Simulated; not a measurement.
`O[CH2][ZnH]` + `O[SiH2]F` → `F[SiH2][O][ZnH]` + CH₃OH at 400 K and 1 bar (ligand exchange at a Zn–C bond).

Calculated with an electronic-structure code (gas phase, PBE0-D4/def2-TZVP geometries, no zero-point term in ΔE). CCSD(T)/CBS adds triple-zeta CCSD(T) − MP2 to the extrapolated MP2 energy (def2 sets, frozen cores). This one scheme is used for every species. Scalar relativity is left out up to krypton. One conformer a species, not always the lowest.

```csv
species,CCSD(T)/CBS energy (Eh),H − E (kJ/mol),S (J/(mol·K))
`O[CH2][ZnH]`,-1893.96502,146.6,318.4
`O[SiH2]F`,-465.96250,110.6,296.9
`F[SiH2][O][ZnH]`,-2244.35972,109.5,369.0
CH₃OH,-115.61712,151.2,252.6
```

H − E and S are ideal-gas, rigid-rotor, harmonic terms from PBE0-D4/def2-TZVP, for one conformer and one mirror image of each species. 1 Eh = 2625.50 kJ/mol, R = 8.31446 J/(mol·K).

**Question.** By hand: ΔE, ΔH, ΔS and ΔG.

**Answer.** ΔE = (-2244.35972) + (-115.61712) − (-1893.96502) − (-465.96250) = -0.04932 Eh = -129.5 kJ/mol. Δ(H − E) = 109.5 + 151.2 − 146.6 − 110.6 = 3.5, so ΔH = -126.0 kJ/mol. ΔS = 369.0 + 252.6 − 318.4 − 296.9 = 6.3 J/(mol·K). ΔG = -126.0 − 400 × (6.3)/1000 = -128.5 kJ/mol.

**Question.** By hand: the equilibrium constant, and the temperature at which ΔG would vanish if ΔH and ΔS stayed fixed.

**Answer.** log₁₀ K = −ΔG/(RT ln 10) = 16.8. ΔH and −TΔS have one sign here, so there is no such temperature.

The number of gas molecules stays the same, so ΔS is small and ΔH decides. A doubt of 5 kJ/mol in ΔE shifts log₁₀ K by 0.7 here. Other conformers and mirror images would add mixing entropy, several J/(mol·K) or more a flexible species. Modes under 60 cm⁻¹, often nearly free rotors, make the harmonic entropy too high. These are equilibria of isolated gas molecules and say nothing of rates. Largest T1 diagnostic: 0.015 (customary marks: 0.02 for closed shells, 0.045 for open ones).

ΔS is within the doubt of such terms, so its sign, and with it that verdict, could turn.

Wall-clock times of runs on species here (6 to 7 atoms): PBE0-D4/def2-TZVP relaxation (4 runs), 6 to 41 s each; PBE0-D4/def2-TZVP vibrational analysis (4 runs), 29 to 86 s each. They ran on 2 threads of AMD EPYC 9B14 or Arm Neoverse V1 (where recorded). Some hosts were shared, and the program was a development build.
